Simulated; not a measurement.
Values are calculated unless marked as measured or tabulated.
Q: Species: neutral roentgenium. Configuration: [Hg] 5f14 6p5 6d10 7s2 (a chosen configuration; the ground configuration is not known). Code: a radial shooting solver on a logarithmic mesh with Libxc functionals. Model: scalar-relativistic Kohn-Sham, BLYP, spin-polarised, spherical densities, point nucleus; open shells are filled with parallel spins first (spin-orbit coupling, left out, can overturn this in heavy ions). Some entries of the table are withheld. Estimate them.

orbital,occ.,eigenvalue (eV),<r> (bohr)
1s up,1,-188969.7,0.009892
1s down,1,-188969.6,0.009892
2s up,1,-38309.08,0.04162
2s down,1,-38309.02,0.04162
2p up,3,-28731.88,0.04205
2p down,3,-28731.81,0.04205
3s up,1,-10229.96,0.1088
3s down,1,-10229.91,0.1088
3p up,3,-7677.749,0.1187
3p down,3,-7677.696,0.1187
3d up,5,-6145.895,0.1095
3d down,5,-6145.842,0.1095
4s up,1,-2902.583,0.2322
4s down,1,-2902.504,0.2322
4p up,3,-2079.096,0.2612
4p down,3,-2079.016,0.2612
4d up,5,-1496.186,0.2698
4d down,5,-1496.100,0.2698
4f up,7,-950.7051,0.2564
4f down,7,-950.6240,0.2564
5s up,1,-743.6693,0.4594
5s down,1,-743.5046,0.4594
5p up,3,-471.2213,0.5331
5p down,3,-471.0743,0.5331
5d up,5,-260.1728,0.6027
5d down,5,-259.9867,0.6025
6s up,1,-131.3161,0.9436
6s down,1,-130.6215,0.9430
5f up,7,-66.9630,0.7287
5f down,7,-66.6208,0.7276
6p up,3,(1),1.188
6p down,2,(2),1.190
7s up,1,-9.1625,(3)
7s down,1,-9.0785,(4)
6d up,5,-8.0649,1.779
6d down,5,-7.6205,1.801

A: 
(1) 6p up eigenvalue (eV): -59.2651
(2) 6p down eigenvalue (eV): -58.4804
(3) 7s up <r> (bohr): 2.494
(4) 7s down <r> (bohr): 2.506

Timing: the run behind this took 0.58 s of wall time on one thread (processor not recorded).
